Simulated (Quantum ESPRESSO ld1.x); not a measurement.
The numbers below are computed, except where a source is named.
Valence configurations of the actinium ion Ac2+ (all share [Rn]). Code: ld1.x of Quantum ESPRESSO 7.5. Model: scalar-relativistic Kohn-Sham, LDA (Slater exchange, Perdew-Wang correlation), spin-polarised, spherical densities, point nucleus; open shells are filled with parallel spins first. Energies are relative to 7s1; eigenvalues in eV for spin up.

| valence | E (eV) | moment (Bohr magnetons) | e(5f) | e(6d) | e(7p) | e(7s) |
|---|---|---|---|---|---|---|
| 7s1 | 0.000 | 1 | - | - | - | -15.250 |
| 6d1 | 0.543 | 1 | - | -13.805 | - | - |
| 7s0.5 7p0.5 | 2.297 | 1 | - | - | -11.009 | -15.583 |
| 5f0.5 7s0.5 | 0.959 | 1 | -11.959 | - | - | -14.408 |
| 7p1 | 4.579 | 1 | - | - | -11.329 | - |
| 5f1 | 2.361 | 1 | -10.270 | - | - | - |

NIST lists [Rn] 7s1 as the ground configuration; this level of theory agrees among the configurations tried. The energies are those of spherical high-spin densities, not of single terms.

Timing: 6 timed runs behind this took 0.88 to 1.6 s of wall time each (median 0.97 s), on one thread (processor not recorded).
